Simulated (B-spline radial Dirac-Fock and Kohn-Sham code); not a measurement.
Scattering functions of Am⁶⁰⁺

System: Am⁶⁰⁺, configuration [Ar] 3d10 4s2 4p5.

Input file task.json (cfg lists n, l and occupation; rrms is the nuclear radius in fm):

```json
{"items": [{
  "Z": 95,
  "q": 60,
  "cfg": [[1, 0, 2], [2, 0, 2], [2, 1, 6], [3, 0, 2], [3, 1, 6], [3, 2, 10], [4, 0, 2], [4, 1, 5]],
  "A": 243,
  "rrms": 5.9048,
  "do": ["scatter"],
  "s": [0.0, 0.05, 0.06, 0.07, 0.09, 0.1, 0.13, 0.15, 0.18, 0.22, 0.27, 0.32, 0.39, 0.47, 0.57, 0.69, 0.84, 1.01, 1.22, 1.48, 1.78, 2.16, 2.61],
  "pz": [0, 0.1, 0.2, 0.3, 0.4, 0.5, 0.6, 0.8, 1.0, 1.2, 1.4, 1.6, 1.8, 2.0, 2.5, 3.0, 4.0, 5.0, 7.0, 10.0, 15.0, 20.0, 30.0, 40.0, 60.0, 100.0],
  "hv_scatter": [2000, 10000, 17479.3, 20000, 30000, 50000, 500000, 1000000]
}]}
```

Command: `python xray_run.py task.json out`

Level of theory: Dirac-Fock orbitals of the configuration average with a finite nucleus; an atomic code on a B-spline grid. f₀ is the Fourier transform of the spherical electron density, S the Waller-Hartree incoherent function, and s = sin θ/λ. The electron scattering factor follows from the Mott-Bethe formula f_e = 0.023934 Å⁻¹·(Z − f₀)/s².

```csv
s (Å⁻¹),f₀,S,f_e (Å)
0,35.000,0.000,–
0.05,34.981,0.020,574.601
0.06,34.972,0.028,399.085
0.07,34.962,0.038,293.254
0.09,34.937,0.063,177.474
0.1,34.923,0.078,143.789
0.13,34.870,0.132,85.157
0.15,34.827,0.175,64.008
0.18,34.751,0.251,44.506
0.22,34.629,0.373,29.854
0.27,34.444,0.556,19.881
0.32,34.224,0.773,14.205
0.39,33.859,1.127,9.621
0.47,33.366,1.597,6.678
0.57,32.646,2.265,4.593
0.69,31.650,3.156,3.185
0.84,30.248,4.354,2.196
1.01,28.519,5.755,1.560
1.22,26.296,7.467,1.105
1.48,23.595,9.475,0.780
1.78,20.752,11.587,0.561
2.16,17.720,13.924,0.396
2.61,14.883,16.230,0.281
```

f₀ starts at the number of electrons, 35, and has fallen to half at s ≈ 2.19 Å⁻¹. The sum of ⟨r²⟩ over the electrons is 1.049 bohr². For an ion f_e diverges as s goes to zero, because of the net charge.

Values without a named source are computed, but for edge energies of neutral atoms, which are taken from tables.
